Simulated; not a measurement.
`CS[SiH](C)S` + `NB(N)O` → `COB(N)N` + `CS[SiH2]S`  (substitution at a C–Si bond)

Isolated molecules relaxed with PBE0-D4/def2-TZVP; ΔE leaves out vibrations. CCSD(T)/CBS adds triple-zeta CCSD(T) − MP2 to the extrapolated MP2 energy (def2 sets, frozen cores). Functionals use def2-TZVPP. B3LYP here is the variant with VWN-RPA as its local correlation; programs differ in this. HSE06 is defined as in plane-wave codes. Each species was taken in one conformer, which may not be the lowest.

```tsv
level	ΔE (kJ/mol)	difference from CCSD(T)/CBS
revPBE-D4	98.7	-4.2
HSE06-D4	101.1	-1.8
ωB97X-V	95.5	-7.4
ωB97M-V	100.9	-2.0
revPBE	95.6	-7.3
BLYP	88.1	-14.8
PBE0	98.6	-4.3
B3LYP	91.0	-11.9
r2SCANh	100.9	-2.0
CAM-B3LYP	91.5	-11.4
HF/def2-SVP	78.1	-24.8
MP2/def2-SVP	93.2	-9.7
HF/def2-TZVPP	85.9	-17.0
CCSD(T)/def2-TZVPP	99.1	-3.8
HF/def2-QZVPP	85.7	-17.2
SCS-MP2/def2-QZVPP	101.4	-1.5
CCSD(T)/CBS	102.9	0
```

Largest T1 diagnostic among the species: 0.011.

At CCSD(T), def2-SVP lies −19.8 kJ/mol from the extrapolated value and def2-TZVPP −3.8 kJ/mol. The D4 term adds +4.5 kJ/mol with B3LYP and +2.6 kJ/mol with PBE0; it sums over pairs of atoms, weighted by their polarisabilities, and B3LYP, whose exchange is more repulsive, gets the larger term. From BLYP to BHLYP (50 % exact exchange), in def2-TZVPP and without D4, ΔE moves by +3.5 kJ/mol.

CCSD(T)/CBS has its own doubt, a few kJ/mol and more with outer-core shells, so smaller differences from it don't rank the levels.

Wall-clock times of runs on species here (9 to 13 atoms): revPBE-D4/def2-TZVPP single point (4 runs), 1.5 to 3 s each; CCSD(T)/def2-SVP single point (4 runs), 3 to 7 s each; wB97M-V/def2-TZVPP single point (4 runs), 8.5 to 17 s each; CCSD(T)/def2-TZVPP single point (4 runs), 74 s to 4.8 min each. They ran on 2 to 4 threads of various AMD EPYC and Arm Neoverse processors (where recorded). Some hosts were shared, and the program was a development build.
